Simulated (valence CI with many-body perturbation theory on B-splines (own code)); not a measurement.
# Es67+: calculated level list

Method: relativistic CI+MBPT: four valence electrons over a frozen Dirac-Fock core [Ar] 3d10, a basis of 11 s, 11 p, 10 d, 8 f, 5 g, 2 h functions for each j, with the one-electron correlation potential Σ1, the two-electron term Σ2, the three-electron term Σ3, Breit, model QED; selected CI, second order for the rest, scaled by the run's own slope (own B-spline code, finite nucleus).

No measured spectrum was set against this ion. As an estimate, large intervals hold to a few tenths of a per cent, small ones and those within an open d or f shell to about a per cent. Among the levels kept, up to 540 cm⁻¹ of a level comes from second order outside the variational space, and about a tenth of that is noise between levels of different J, which matters for small intervals.

Levels 1 to 45 of 173, with energies above the lowest level, (4s^2 4p1/2^2) J=0. "Leading %" is the weight of the configuration and term that name the level; weights of strongly mixed levels are sums over their largest components and can fall short. In the jj column 3d3/2^4 stands for four electrons in 3d with j = 3/2.

| No. | Configuration | Term | J | E (Ry) | Leading % | g | Leading jj |
| --- | --- | --- | --- | --- | --- | --- | --- |
| 1 | 4s2 4p2 | 3P | 0 | 0.000 | 68 |  | 4s^2 4p1/2^2 (100 %) |
| 2 | 4s2 4p2 | 3P | 1 | 33.877 | 100 | 1.491 | 4s^2 4p1/2 4p3/2 (100 %) |
| 3 | 4s2 4p2 | 1D | 2 | 34.334 | 66 | 1.160 | 4s^2 4p1/2 4p3/2 (100 %) |
| 4 | 4s 4p3 | 3P° | 2 | 46.313 | 48 | 1.509 | 4s 4p1/2^2 4p3/2 (99 %) |
| 5 | 4s 4p3 | 3D° | 1 | 47.889 | 30 | 1.112 | 4s 4p1/2^2 4p3/2 (94 %) |
| 6 | 4s2 4p 4d | 3F° | 2 | 51.823 | 75 | 0.753 | 4s^2 4p1/2 4d3/2 (100 %) |
| 7 | 4s2 4p 4d | 3D° | 1 | 53.995 | 48 | 0.843 | 4s^2 4p1/2 4d3/2 (94 %) |
| 8 | 4s2 4p 4d | 3P° | 2 | 59.718 | 47 | 1.283 | 4s^2 4p1/2 4d5/2 (99 %) |
| 9 | 4s2 4p 4d | 3F° | 3 | 59.850 | 48 | 1.104 | 4s^2 4p1/2 4d5/2 (99 %) |
| 10 | 4s 4p2 4d | 3D | 1 | 64.400 | 47 | 0.464 | 4s 4p1/2^2 4d3/2 (100 %) |
| 11 | 4s 4p2 4d | 3D | 2 | 64.858 | 30 | 1.113 | 4s 4p1/2^2 4d3/2 (99 %) |
| 12 | 4s2 4p2 | 3P | 2 | 68.579 | 65 | 1.318 | 4s^2 4p3/2^2 (99 %) |
| 13 | 4s2 4p2 | 1S | 0 | 69.598 | 67 |  | 4s^2 4p3/2^2 (99 %) |
| 14 | 4s 4p2 4d | 3D | 3 | 71.996 | 37 | 1.334 | 4s 4p1/2^2 4d5/2 (98 %) |
| 15 | 4s 4p2 4d | 3F | 2 | 72.900 | 26 | 1.036 | 4s 4p1/2^2 4d5/2 (98 %) |
| 16 | 4s2 4p 4f | 3G | 3 | 78.873 | 73 | 0.815 | 4s^2 4p1/2 4f5/2 (99 %) |
| 17 | 4s2 4p 4f | 3F | 2 | 79.601 | 46 | 0.877 | 4s^2 4p1/2 4f5/2 (99 %) |
| 18 | 4s 4p3 | 3D° | 2 | 79.627 | 49 | 1.552 | 4s 4p1/2 4p3/2^2 (98 %) |
| 19 | 4s 4p3 | 3D° | 3 | 80.664 | 98 | 1.319 | 4s 4p1/2 4p3/2^2 (98 %) |
| 20 | 4s 4p3 | 3P° | 0 | 81.274 | 95 |  | 4s 4p1/2 4p3/2^2 (95 %) |
| 21 | 4s2 4p 4f | 3D | 3 | 81.434 | 52 | 1.195 | 4s^2 4p1/2 4f7/2 (98 %) |
| 22 | 4s2 4p 4f | 3G | 4 | 81.470 | 42 | 1.076 | 4s^2 4p1/2 4f7/2 (99 %) |
| 23 | 4s 4p3 | 3P° | 1 | 82.186 | 40 | 1.301 | 4s 4p1/2 4p3/2^2 (95 %) |
| 24 | 4s 4p3 | 1D° | 2 | 82.287 | 70 | 1.084 | 4s 4p1/2 4p3/2^2 (92 %) |
| 25 | 4s 4p3 | 3S° | 1 | 82.468 | 33 | 1.335 | 4s 4p1/2 4p3/2^2 (99 %) |
| 26 | 4s2 4p 4d | 3D° | 2 | 87.536 | 49 | 1.051 | 4s^2 4p3/2 4d3/2 (91 %) |
| 27 | 4s2 4p 4d | 3F° | 3 | 87.685 | 49 | 1.074 | 4s^2 4p3/2 4d3/2 (98 %) |
| 28 | 4s2 4p 4d | 3P° | 0 | 87.748 | 95 |  | 4s^2 4p3/2 4d3/2 (95 %) |
| 29 | 4s2 4p 4d | 3P° | 1 | 87.756 | 54 | 1.091 | 4s^2 4p3/2 4d3/2 (95 %) |
| 30 | 4s 4p2 4f | 3F° | 2 | 91.537 | 45 | 0.644 | 4s 4p1/2^2 4f5/2 (99 %) |
| 31 | 4s 4p2 4f | 3F° | 3 | 91.699 | 30 | 1.056 | 4s 4p1/2^2 4f5/2 (98 %) |
| 32 | 4s2 4p 4d | 3F° | 4 | 93.150 | 99 | 1.240 | 4s^2 4p3/2 4d5/2 (99 %) |
| 33 | 4s2 4p 4d | 3P° | 2 | 93.788 | 43 | 1.221 | 4s^2 4p3/2 4d5/2 (98 %) |
| 34 | 4s 4p2 4f | 3F° | 4 | 93.845 | 39 | 1.250 | 4s 4p1/2^2 4f7/2 (99 %) |
| 35 | 4s 4p2 4f | 3F° | 3 | 94.265 | 25 | 1.011 | 4s 4p1/2^2 4f7/2 (98 %) |
| 36 | 4p4 | 3P | 2 | 94.615 | 58 | 1.305 | 4p1/2^2 4p3/2^2 (87 %) |
| 37 | 4s2 4p 4d | 3D° | 3 | 95.041 | 64 | 1.210 | 4s^2 4p3/2 4d5/2 (97 %) |
| 38 | 4s2 4p 4d | 1P° | 1 | 95.435 | 62 | 1.071 | 4s^2 4p3/2 4d5/2 (98 %) |
| 39 | 4p4 | 1S | 0 | 95.546 | 56 |  | 4p1/2^2 4p3/2^2 (85 %) |
| 40 | 4s 4p2 4d | 5D | 1 | 97.244 | 50 | 1.113 | 4s 4p1/2 4p3/2 4d3/2 (100 %) |
| 41 | 4s 4p2 4d | 5D | 0 | 97.250 | 79 |  | 4s 4p1/2 4p3/2 4d3/2 (93 %) |
| 42 | 4s 4p2 4d | 5F | 2 | 97.311 | 43 | 1.071 | 4s 4p1/2 4p3/2 4d3/2 (94 %) |
| 43 | 4s 4p2 4d | 5F | 3 | 97.627 | 41 | 1.120 | 4s 4p1/2 4p3/2 4d3/2 (98 %) |
| 44 | 4s 4p2 4d | 3G | 4 | 98.580 | 33 | 1.147 | 4s 4p1/2 4p3/2 4d3/2 (97 %) |
| 45 | 4s 4p2 4d | 3F | 2 | 99.372 | 62 | 0.925 | 4s 4p1/2 4p3/2 4d3/2 (95 %) |

The ionisation energy to 4s2 4p 2P°_1/2 of the next ion comes out as 5258.7 eV (NIST: 5260 ± 40 eV (theoretical)). All 173 levels together are meant to be complete up to 134.568 Ry.

The run behind this took 2.6 min on one thread of Arm Neoverse V2. The host was shared with other jobs, which can slow a run.
